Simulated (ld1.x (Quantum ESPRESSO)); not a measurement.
Values are calculated unless marked as measured or tabulated.
## Pseudopotentials across the periodic table

Generated with ld1.x 7.5 (TM, RRKJ, ultrasoft, PAW), atompaw 4.2 or ONCVPSP 4.0.1. The cutoff is in Ry: for ld1.x and atompaw files where the sum of valence levels is converged to 10 mRy in a Bessel basis, for ONCV files where the hardest occupied wave has 1 mHa per electron of residual kinetic energy. The error is the largest all-electron minus pseudo excitation energy over each file’s own four to seven test configurations (ionisations up to +4, promotions, holes and added fractions of an electron), all of which were solved. The labels leave out finer settings (local radius, basis sizes, second energies), which also bear on the numbers. Spin-polarised tests are not counted. The rows are a selection from randomly drawn settings: files with unsolved tests, undetermined cutoffs or missed reference levels are left out.

A true bound ghost makes a file unfit for plane-wave use even where its test errors are small: the radial tests pick states by their node count and pass the ghost by.

```tsv
element	potential	cutoff (Ry)	largest error (meV)	bound ghosts
Cl	TM, PBE, scalar-relativistic, rc 1.15/1.35 (sp), local p, core correction yes, reference 3s2 3p4	55	+147	none
Co	TM, LDA (PZ), scalar-relativistic, rc 1.25/1.00/1.15/1.30 (spdf), local s, core correction no, reference 3s2 3p6 3d7 4s0 4p0	180	+3074	none
Co	ultrasoft, PBE, scalar-relativistic, rc 2.10/2.45/1.90 (spd), local smoothed, core correction yes, reference 3d7 4s1 4p0	30	-125	none
Rb	TM semilocal, PBE, scalar-relativistic, rc 4.20/3.95/3.30/4.10 (spdf), local p, core correction yes, reference 5s0.75 5p0.25	6	-4.0	none
Tm	TM, PBE, fully relativistic, rc 2.25/3.65/1.80 (spd), local smoothed, core correction yes, reference 5d1 6s0 6p0	18	-122	none
Au	TM, LDA (PZ), scalar-relativistic, rc 2.15/3.10/2.25/2.90 (spdf), local d, core correction no, reference 5d10 6s1 6p0	40	-145	f, s, p
```

Fill in the row for W: PAW, PBE, scalar-relativistic, rc 2.50/3.35/2.35 (spd), local smoothed, core correction yes, reference 5d4 6s0 6p0.

cutoff 18 Ry, largest error -129 meV, bound ghosts: none.

Fill in the row for Lr: TM, PBEsol, fully relativistic, rc 1.60/2.60/1.85 (spd), local s, core correction no, reference 6s2 6p6 6d0 7s0 7p0.

cutoff 60 Ry, largest error +1533 meV, bound ghosts: p1/2.

Fill in the row for Ac: TM, PBE, scalar-relativistic, rc 3.90/4.00/2.65/3.15 (spdf), local s, core correction no, reference 6d1 7s2 7p0.

cutoff 8 Ry, largest error +92 meV, bound ghosts: none.

Time and hardware: 9 timed runs behind this took 1.1 to 5.9 s of wall time each (median 1.9 s), on one thread (processor not recorded).
